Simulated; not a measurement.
Cost and result for the atomization energy of CH3FSeZn, SMILES `[F][Zn][CH2][SeH]` (7 atoms, 6 bonds).

The species carries charge 0 and has multiplicity 1. For Zn the d shell is correlated and the shells below it are frozen. Correlated methods include outer-core shells of Se, which these sets cover unevenly. Scalar relativity is left out up to krypton. All single points use the PBE0-D4/def2-TZVP geometry. It is one conformer, not always the lowest. Program: an electronic-structure code. All runs use 4 threads of a server CPU on a shared host. Times are those of one run each, without the atoms' runs, and a repeat can differ threefold. Electronic energies, without spin–orbit coupling; frozen cores. CCSD(T)/CBS adds CCSD(T) − MP2 in def2-TZVPP to the MP2 limit, and its time is that of the two runs behind it. T1 = 0.014. With those shells the extrapolation isn't a true limit.

CCSD(T)/CBS is a level of theory with its own doubt, some kJ/mol a heavy atom from the limit and from the frozen cores, so smaller differences don't rank the functionals.

```json
{"level": "PBE-D4/def2-TZVPP (with forces)", "functions": "216", "wall time": "2.9 s"}
{"level": "PBE0-D4/def2-TZVPP", "functions": "216", "wall time": "3.1 s"}
{"level": "BHLYP-D4/def2-TZVPP", "functions": "216", "wall time": "3.9 s"}
{"level": "r2SCAN-D4/def2-TZVPP (with forces)", "functions": "216", "wall time": "4.2 s"}
{"level": "CAM-B3LYP-D4/def2-TZVPP", "functions": "216", "wall time": "4.5 s"}
{"level": "r2SCANh-D4/def2-TZVPP", "functions": "216", "wall time": "4.6 s"}
{"level": "B97M-V/def2-TZVPP", "functions": "216", "wall time": "6 s"}
{"level": "B2PLYP/def2-TZVPP", "functions": "216", "wall time": "7 s"}
{"level": "CCSD(T)/def2-SVP", "functions": "106", "wall time": "8 s"}
{"level": "ωB97M-V/def2-TZVPP (with forces)", "functions": "216", "wall time": "11 s"}
{"level": "MP2/def2-QZVPP", "functions": "393", "wall time": "19 s"}
{"level": "CCSD(T)/def2-TZVPP", "functions": "216", "wall time": "120 s"}
{"level": "CCSD(T)/CBS(def2)", "functions": "–", "wall time": "2.2 min"}
```

Task: What atomization energy does each give, and how far from CCSD(T)/CBS? (Estimate.)

Result: the program gave:
```
                             level  atomization (kcal/mol)  difference from CCSD(T)/CBS  per bond
   PBE-D4/def2-TZVPP (with forces)                   503.1                          7.7       1.3
                PBE0-D4/def2-TZVPP                   491.5                         -3.9      -0.7
               BHLYP-D4/def2-TZVPP                   468.5                        -26.9      -4.5
r2SCAN-D4/def2-TZVPP (with forces)                   497.2                          1.8       0.3
           CAM-B3LYP-D4/def2-TZVPP                   491.2                         -4.2      -0.7
             r2SCANh-D4/def2-TZVPP                   492.3                         -3.1      -0.5
                 B97M-V/def2-TZVPP                   489.0                         -6.4      -1.1
                 B2PLYP/def2-TZVPP                   484.3                        -11.1      -1.8
                  CCSD(T)/def2-SVP                   457.8                        -37.6      -6.3
  ωB97M-V/def2-TZVPP (with forces)                   490.6                         -4.8      -0.8
                    MP2/def2-QZVPP                   504.1                          8.7       1.5
                CCSD(T)/def2-TZVPP                   479.7                        -15.7      -2.6
                 CCSD(T)/CBS(def2)                   495.4                          0.0       0.0
```

The D4 term adds +5.2 kcal/mol with B3LYP and +2.7 kcal/mol with PBE0; it sums over pairs of atoms, weighted by their polarisabilities, and B3LYP, whose exchange is more repulsive, gets the larger term. Leaving LDA and LC-ωPBE aside and taking each functional with its dispersion term where it has one, the values spread over 34.6 kcal/mol, from BHLYP-D4 to PBE-D4. LDA lies +76.4 kcal/mol from PBE without D4, its usual overbinding. From r2SCAN to r2SCAN0 (25 % exact exchange), in def2-TZVPP and without D4, the atomization energy moves by −11.8 kcal/mol: exact exchange takes away binding that semilocal exchange gives to molecules.

B3LYP here is the variant with VWN-RPA as its local correlation; programs differ in this.

For some Ge, Se and Sn compounds the MP2-based and the directly extrapolated limit differ by 10 to 25 kJ/mol.
